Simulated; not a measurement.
## Molecular dynamics of FGe$_{2}$H$_{5}$

The input (input.yaml):

```yaml
crystal:
  periodic: [false, false, false]
  atoms:
    - { symbol: Ge, position_ang: [-0.028013, 0.021338, -0.062027] }
    - { symbol: F, position_ang: [-0.011334, -0.39449, 1.625623] }
    - { symbol: Ge, position_ang: [2.307099, 0.003809, -0.812521] }
    - { symbol: H, position_ang: [2.904843, -1.392887, -0.615694] }
    - { symbol: H, position_ang: [2.360476, 0.370653, -2.302192] }
    - { symbol: H, position_ang: [3.116676, 1.028961, -0.012226] }
    - { symbol: H, position_ang: [-0.691515, 1.398546, -0.14471] }
    - { symbol: H, position_ang: [-0.901832, -1.035928, -0.742253] }
basis:
  gaussian: { orbitals: def2-SVP }
hamiltonian:
  xc: hf
md:
  timestep: 0.5
  n_steps: 150
  ensemble: nve_milne
  temperature: 50.0
  initial_velocities: maxwell_boltzmann
  seed: 334141
```

Launched with:

```bash
$ dft run input.yaml --threads 1 --pin off --max-ram 2048MiB --backend cpu --events-out ev --progress --plain --runs-dir out
```

It starts from a relaxed structure.

Output, in part (one step line in 2, the closing report, with atoms numbered from 0):

```
md step     0: t =     0.00 fs  T =    50.0 K  F+E_penalty+E_count = -115716.51018477 eV  E_kin = 0.038778 eV  conserved = -115716.47140677 eV  (34 SCF iters)
md step     2: t =     1.00 fs  T =    47.2 K  F+E_penalty+E_count = -115716.50801493 eV  E_kin = 0.036608 eV  conserved = -115716.47140676 eV  (26 SCF iters)
md step     4: t =     2.00 fs  T =    40.2 K  F+E_penalty+E_count = -115716.50262147 eV  E_kin = 0.031214 eV  conserved = -115716.47140725 eV  (26 SCF iters)
md step     6: t =     3.00 fs  T =    32.4 K  F+E_penalty+E_count = -115716.49653767 eV  E_kin = 0.025129 eV  conserved = -115716.47140838 eV  (26 SCF iters)
md step     8: t =     4.00 fs  T =    26.7 K  F+E_penalty+E_count = -115716.49210802 eV  E_kin = 0.020700 eV  conserved = -115716.47140768 eV  (26 SCF iters)
md step    10: t =     5.00 fs  T =    24.1 K  F+E_penalty+E_count = -115716.49010403 eV  E_kin = 0.018696 eV  conserved = -115716.47140801 eV  (25 SCF iters)
md step    12: t =     6.00 fs  T =    23.3 K  F+E_penalty+E_count = -115716.48944770 eV  E_kin = 0.018041 eV  conserved = -115716.47140656 eV  (24 SCF iters)
md step    14: t =     7.00 fs  T =    21.6 K  F+E_penalty+E_count = -115716.48818064 eV  E_kin = 0.016772 eV  conserved = -115716.47140825 eV  (24 SCF iters)
md step    16: t =     8.00 fs  T =    17.5 K  F+E_penalty+E_count = -115716.48499203 eV  E_kin = 0.013584 eV  conserved = -115716.47140809 eV  (24 SCF iters)
md step    18: t =     9.00 fs  T =    11.5 K  F+E_penalty+E_count = -115716.48029750 eV  E_kin = 0.008891 eV  conserved = -115716.47140643 eV  (24 SCF iters)
md step    20: t =    10.00 fs  T =     6.1 K  F+E_penalty+E_count = -115716.47614667 eV  E_kin = 0.004738 eV  conserved = -115716.47140835 eV  (24 SCF iters)
md step    22: t =    11.00 fs  T =     4.6 K  F+E_penalty+E_count = -115716.47494316 eV  E_kin = 0.003535 eV  conserved = -115716.47140800 eV  (22 SCF iters)
md step    24: t =    12.00 fs  T =     8.2 K  F+E_penalty+E_count = -115716.47778407 eV  E_kin = 0.006376 eV  conserved = -115716.47140832 eV  (21 SCF iters)
md step    26: t =    13.00 fs  T =    15.7 K  F+E_penalty+E_count = -115716.48358788 eV  E_kin = 0.012181 eV  conserved = -115716.47140734 eV  (24 SCF iters)
md step    28: t =    14.00 fs  T =    23.6 K  F+E_penalty+E_count = -115716.48970495 eV  E_kin = 0.018298 eV  conserved = -115716.47140694 eV  (25 SCF iters)
md step    30: t =    15.00 fs  T =    28.6 K  F+E_penalty+E_count = -115716.49360000 eV  E_kin = 0.022191 eV  conserved = -115716.47140888 eV  (24 SCF iters)
md step    32: t =    16.00 fs  T =    29.6 K  F+E_penalty+E_count = -115716.49439588 eV  E_kin = 0.022989 eV  conserved = -115716.47140691 eV  (23 SCF iters)
md step    34: t =    17.00 fs  T =    28.1 K  F+E_penalty+E_count = -115716.49323652 eV  E_kin = 0.021829 eV  conserved = -115716.47140726 eV  (24 SCF iters)
md step    36: t =    18.00 fs  T =    26.9 K  F+E_penalty+E_count = -115716.49229575 eV  E_kin = 0.020888 eV  conserved = -115716.47140782 eV  (26 SCF iters)
md step    38: t =    19.00 fs  T =    28.1 K  F+E_penalty+E_count = -115716.49317509 eV  E_kin = 0.021767 eV  conserved = -115716.47140762 eV  (26 SCF iters)
md step    40: t =    20.00 fs  T =    31.4 K  F+E_penalty+E_count = -115716.49578161 eV  E_kin = 0.024374 eV  conserved = -115716.47140799 eV  (25 SCF iters)
md step    42: t =    21.00 fs  T =    34.8 K  F+E_penalty+E_count = -115716.49840639 eV  E_kin = 0.027000 eV  conserved = -115716.47140604 eV  (25 SCF iters)
md step    44: t =    22.00 fs  T =    35.5 K  F+E_penalty+E_count = -115716.49891142 eV  E_kin = 0.027503 eV  conserved = -115716.47140823 eV  (26 SCF iters)
md step    46: t =    23.00 fs  T =    32.0 K  F+E_penalty+E_count = -115716.49622525 eV  E_kin = 0.024817 eV  conserved = -115716.47140818 eV  (26 SCF iters)
md step    48: t =    24.00 fs  T =    25.5 K  F+E_penalty+E_count = -115716.49119694 eV  E_kin = 0.019791 eV  conserved = -115716.47140627 eV  (25 SCF iters)
md step    50: t =    25.00 fs  T =    19.1 K  F+E_penalty+E_count = -115716.48622898 eV  E_kin = 0.014821 eV  conserved = -115716.47140803 eV  (25 SCF iters)
md step    52: t =    26.00 fs  T =    16.0 K  F+E_penalty+E_count = -115716.48384935 eV  E_kin = 0.012442 eV  conserved = -115716.47140775 eV  (25 SCF iters)
md step    54: t =    27.00 fs  T =    17.7 K  F+E_penalty+E_count = -115716.48510744 eV  E_kin = 0.013699 eV  conserved = -115716.47140797 eV  (24 SCF iters)
md step    56: t =    28.00 fs  T =    22.6 K  F+E_penalty+E_count = -115716.48890269 eV  E_kin = 0.017495 eV  conserved = -115716.47140720 eV  (36 SCF iters)
md step    58: t =    29.00 fs  T =    27.5 K  F+E_penalty+E_count = -115716.49275609 eV  E_kin = 0.021350 eV  conserved = -115716.47140641 eV  (25 SCF iters)
md step    60: t =    30.00 fs  T =    29.8 K  F+E_penalty+E_count = -115716.49449343 eV  E_kin = 0.023085 eV  conserved = -115716.47140885 eV  (25 SCF iters)
md step    62: t =    31.00 fs  T =    28.7 K  F+E_penalty+E_count = -115716.49363896 eV  E_kin = 0.022232 eV  conserved = -115716.47140693 eV  (25 SCF iters)
md step    64: t =    32.00 fs  T =    26.0 K  F+E_penalty+E_count = -115716.49160318 eV  E_kin = 0.020196 eV  conserved = -115716.47140693 eV  (25 SCF iters)
md step    66: t =    33.00 fs  T =    24.7 K  F+E_penalty+E_count = -115716.49059209 eV  E_kin = 0.019184 eV  conserved = -115716.47140807 eV  (25 SCF iters)
md step    68: t =    34.00 fs  T =    26.6 K  F+E_penalty+E_count = -115716.49201024 eV  E_kin = 0.020603 eV  conserved = -115716.47140755 eV  (23 SCF iters)
md step    70: t =    35.00 fs  T =    31.0 K  F+E_penalty+E_count = -115716.49543284 eV  E_kin = 0.024025 eV  conserved = -115716.47140818 eV  (24 SCF iters)
md step    72: t =    36.00 fs  T =    35.3 K  F+E_penalty+E_count = -115716.49881068 eV  E_kin = 0.027404 eV  conserved = -115716.47140629 eV  (26 SCF iters)
md step    74: t =    37.00 fs  T =    36.6 K  F+E_penalty+E_count = -115716.49976224 eV  E_kin = 0.028355 eV  conserved = -115716.47140763 eV  (26 SCF iters)
md step    76: t =    38.00 fs  T =    33.1 K  F+E_penalty+E_count = -115716.49711378 eV  E_kin = 0.025705 eV  conserved = -115716.47140865 eV  (26 SCF iters)
md step    78: t =    39.00 fs  T =    26.2 K  F+E_penalty+E_count = -115716.49172128 eV  E_kin = 0.020315 eV  conserved = -115716.47140665 eV  (26 SCF iters)
md step    80: t =    40.00 fs  T =    18.9 K  F+E_penalty+E_count = -115716.48603767 eV  E_kin = 0.014630 eV  conserved = -115716.47140806 eV  (26 SCF iters)
md step    82: t =    41.00 fs  T =    14.5 K  F+E_penalty+E_count = -115716.48262076 eV  E_kin = 0.011212 eV  conserved = -115716.47140827 eV  (26 SCF iters)
md step    84: t =    42.00 fs  T =    14.3 K  F+E_penalty+E_count = -115716.48252284 eV  E_kin = 0.011114 eV  conserved = -115716.47140870 eV  (26 SCF iters)
md step    86: t =    43.00 fs  T =    17.1 K  F+E_penalty+E_count = -115716.48468326 eV  E_kin = 0.013275 eV  conserved = -115716.47140793 eV  (24 SCF iters)
md step    88: t =    44.00 fs  T =    19.8 K  F+E_penalty+E_count = -115716.48678431 eV  E_kin = 0.015378 eV  conserved = -115716.47140673 eV  (26 SCF iters)
md step    90: t =    45.00 fs  T =    20.1 K  F+E_penalty+E_count = -115716.48696196 eV  E_kin = 0.015553 eV  conserved = -115716.47140920 eV  (26 SCF iters)
md step    92: t =    46.00 fs  T =    17.7 K  F+E_penalty+E_count = -115716.48512422 eV  E_kin = 0.013716 eV  conserved = -115716.47140777 eV  (24 SCF iters)
md step    94: t =    47.00 fs  T =    14.9 K  F+E_penalty+E_count = -115716.48297696 eV  E_kin = 0.011570 eV  conserved = -115716.47140740 eV  (24 SCF iters)
md step    96: t =    48.00 fs  T =    14.7 K  F+E_penalty+E_count = -115716.48278468 eV  E_kin = 0.011376 eV  conserved = -115716.47140818 eV  (24 SCF iters)
md step    98: t =    49.00 fs  T =    18.5 K  F+E_penalty+E_count = -115716.48575490 eV  E_kin = 0.014347 eV  conserved = -115716.47140782 eV  (25 SCF iters)
md step   100: t =    50.00 fs  T =    25.5 K  F+E_penalty+E_count = -115716.49114819 eV  E_kin = 0.019740 eV  conserved = -115716.47140857 eV  (24 SCF iters)
md step   102: t =    51.00 fs  T =    32.6 K  F+E_penalty+E_count = -115716.49667888 eV  E_kin = 0.025272 eV  conserved = -115716.47140650 eV  (25 SCF iters)
md step   104: t =    52.00 fs  T =    36.7 K  F+E_penalty+E_count = -115716.49990509 eV  E_kin = 0.028497 eV  conserved = -115716.47140790 eV  (25 SCF iters)
md step   106: t =    53.00 fs  T =    36.5 K  F+E_penalty+E_count = -115716.49969932 eV  E_kin = 0.028290 eV  conserved = -115716.47140907 eV  (25 SCF iters)
md step   108: t =    54.00 fs  T =    32.9 K  F+E_penalty+E_count = -115716.49689627 eV  E_kin = 0.025489 eV  conserved = -115716.47140700 eV  (24 SCF iters)
md step   110: t =    55.00 fs  T =    28.8 K  F+E_penalty+E_count = -115716.49370812 eV  E_kin = 0.022300 eV  conserved = -115716.47140834 eV  (26 SCF iters)
md step   112: t =    56.00 fs  T =    26.9 K  F+E_penalty+E_count = -115716.49223561 eV  E_kin = 0.020828 eV  conserved = -115716.47140802 eV  (26 SCF iters)
md step   114: t =    57.00 fs  T =    27.9 K  F+E_penalty+E_count = -115716.49304858 eV  E_kin = 0.021640 eV  conserved = -115716.47140833 eV  (36 SCF iters)
md step   116: t =    58.00 fs  T =    30.2 K  F+E_penalty+E_count = -115716.49484507 eV  E_kin = 0.023437 eV  conserved = -115716.47140764 eV  (25 SCF iters)
md step   118: t =    59.00 fs  T =    31.0 K  F+E_penalty+E_count = -115716.49546912 eV  E_kin = 0.024063 eV  conserved = -115716.47140618 eV  (26 SCF iters)
md step   120: t =    60.00 fs  T =    28.5 K  F+E_penalty+E_count = -115716.49354071 eV  E_kin = 0.022132 eV  conserved = -115716.47140853 eV  (25 SCF iters)
md step   122: t =    61.00 fs  T =    23.3 K  F+E_penalty+E_count = -115716.48950978 eV  E_kin = 0.018102 eV  conserved = -115716.47140757 eV  (25 SCF iters)
md step   124: t =    62.00 fs  T =    18.1 K  F+E_penalty+E_count = -115716.48541437 eV  E_kin = 0.014007 eV  conserved = -115716.47140698 eV  (25 SCF iters)
md step   126: t =    63.00 fs  T =    15.7 K  F+E_penalty+E_count = -115716.48354814 eV  E_kin = 0.012140 eV  conserved = -115716.47140794 eV  (26 SCF iters)
md step   128: t =    64.00 fs  T =    17.5 K  F+E_penalty+E_count = -115716.48496109 eV  E_kin = 0.013554 eV  conserved = -115716.47140754 eV  (25 SCF iters)
md step   130: t =    65.00 fs  T =    22.4 K  F+E_penalty+E_count = -115716.48878650 eV  E_kin = 0.017378 eV  conserved = -115716.47140841 eV  (25 SCF iters)
md step   132: t =    66.00 fs  T =    27.6 K  F+E_penalty+E_count = -115716.49279199 eV  E_kin = 0.021385 eV  conserved = -115716.47140652 eV  (25 SCF iters)
md step   134: t =    67.00 fs  T =    30.1 K  F+E_penalty+E_count = -115716.49477125 eV  E_kin = 0.023364 eV  conserved = -115716.47140712 eV  (24 SCF iters)
md step   136: t =    68.00 fs  T =    29.0 K  F+E_penalty+E_count = -115716.49389599 eV  E_kin = 0.022488 eV  conserved = -115716.47140836 eV  (25 SCF iters)
md step   138: t =    69.00 fs  T =    25.5 K  F+E_penalty+E_count = -115716.49119652 eV  E_kin = 0.019790 eV  conserved = -115716.47140671 eV  (25 SCF iters)
md step   140: t =    70.00 fs  T =    22.5 K  F+E_penalty+E_count = -115716.48884014 eV  E_kin = 0.017433 eV  conserved = -115716.47140753 eV  (25 SCF iters)
md step   142: t =    71.00 fs  T =    22.2 K  F+E_penalty+E_count = -115716.48861385 eV  E_kin = 0.017206 eV  conserved = -115716.47140738 eV  (24 SCF iters)
md step   144: t =    72.00 fs  T =    24.8 K  F+E_penalty+E_count = -115716.49062762 eV  E_kin = 0.019220 eV  conserved = -115716.47140805 eV  (24 SCF iters)
md step   146: t =    73.00 fs  T =    28.1 K  F+E_penalty+E_count = -115716.49320273 eV  E_kin = 0.021795 eV  conserved = -115716.47140815 eV  (24 SCF iters)
md step   148: t =    74.00 fs  T =    29.2 K  F+E_penalty+E_count = -115716.49406814 eV  E_kin = 0.022662 eV  conserved = -115716.47140627 eV  (25 SCF iters)
md step   150: t =    75.00 fs  T =    26.6 K  F+E_penalty+E_count = -115716.49201093 eV  E_kin = 0.020602 eV  conserved = -115716.47140878 eV  (35 SCF iters)
Total energy: -115716.49201093 eV, -4252.5026459463 hartree
Atom 0 at    -0.031562     0.018435    -0.063614 Å, force     0.290123     0.167383    -0.201982 eV/Å
Atom 1 at     0.004560    -0.389044     1.618235 Å, force    -0.079140    -0.062713     0.202242 eV/Å
Atom 2 at     2.305907     0.005174    -0.807589 Å, force     0.004469     0.015480    -0.241321 eV/Å
Atom 3 at     2.837941    -1.421584    -0.668926 Å, force     0.145373    -0.022249     0.088946 eV/Å
Atom 4 at     2.367683     0.385104    -2.298099 Å, force    -0.056625    -0.004418     0.030080 eV/Å
Atom 5 at     3.169288     1.019887    -0.040822 Å, force    -0.102253    -0.145038     0.062995 eV/Å
Atom 6 at    -0.629561     1.417792    -0.161577 Å, force    -0.181034     0.064691     0.041130 eV/Å
Atom 7 at    -0.914657    -1.023645    -0.749466 Å, force    -0.020913    -0.013136     0.017910 eV/Å
Dipole moment:     0.032246     0.102941    -0.448492 e Å
```

All steps were run. The conserved energy stayed within 0.00063 meV per atom of its start (net change -0.00025 meV per atom), so the integration is sound. Over the second half the temperature averaged 0.49 of the 50 K drawn at the start: a run that starts near a minimum puts about half its kinetic energy into the potential. A run of 0.075 ps of so small a system gives no equilibrium averages.

The same pairs are bonded in the first frame and the last. Pairs count as bonded within 1.25 times the sum of covalent radii (0.12 Å more for H–H).

Last frame:

```xyz
8
Properties=species:S:1:pos:R:3
Ge -0.032 0.018 -0.064
F 0.005 -0.389 1.618
Ge 2.306 0.005 -0.808
H 2.838 -1.422 -0.669
H 2.368 0.385 -2.298
H 3.169 1.020 -0.041
H -0.630 1.418 -0.162
H -0.915 -1.024 -0.750
```

Time of the run: 7.3 min on 1 thread of Arm Neoverse V1 (shared host), peak memory 0.22 GiB.
